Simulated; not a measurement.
Cn, 112 electrons, occupied as [Rn] 5f14 6d10 7s2 (a chosen configuration; the ground configuration is not known). Method: Dirac Kohn-Sham, LDA (Slater exchange, Perdew-Zunger correlation), spin-unpolarised, spherical densities, point nucleus; computed with a radial shooting solver on a logarithmic mesh with Libxc functionals.

Unscreened Slater integrals over Kohn-Sham orbitals (hartree). Large and small components are both included.

integral,value
"F0(6d5/2,6d5/2)",0.49706
"F2(6d5/2,6d5/2)",0.25816
"F4(6d5/2,6d5/2)",0.17088
"F0(6d5/2,7s1/2)",0.41370
"G2(6d5/2,7s1/2)",0.15624
"F0(6d5/2,6d3/2)",0.51891
"F2(6d5/2,6d3/2)",0.26951
"G2(6d5/2,6d3/2)",0.26774
"G4(6d5/2,6d3/2)",0.17791
"F0(6d5/2,6p3/2)",0.57973
"F2(6d5/2,6p3/2)",0.28061
"G1(6d5/2,6p3/2)",0.31953
"G3(6d5/2,6p3/2)",0.19991
"F0(7s1/2,7s1/2)",0.36982
"F0(7s1/2,6d3/2)",0.42466
"G2(7s1/2,6d3/2)",0.13820
"F0(7s1/2,6p3/2)",0.45105
"G1(7s1/2,6p3/2)",0.065552
"F0(6d3/2,6d3/2)",0.54399
"F2(6d3/2,6d3/2)",0.28537
"F0(6d3/2,6p3/2)",0.61597
"F2(6d3/2,6p3/2)",0.31164
"G1(6d3/2,6p3/2)",0.37472
"G3(6d3/2,6p3/2)",0.23427
"F0(6p3/2,6p3/2)",0.73011
"F2(6p3/2,6p3/2)",0.39929

The run behind this took 0.22 s of wall time on one thread (processor not recorded).
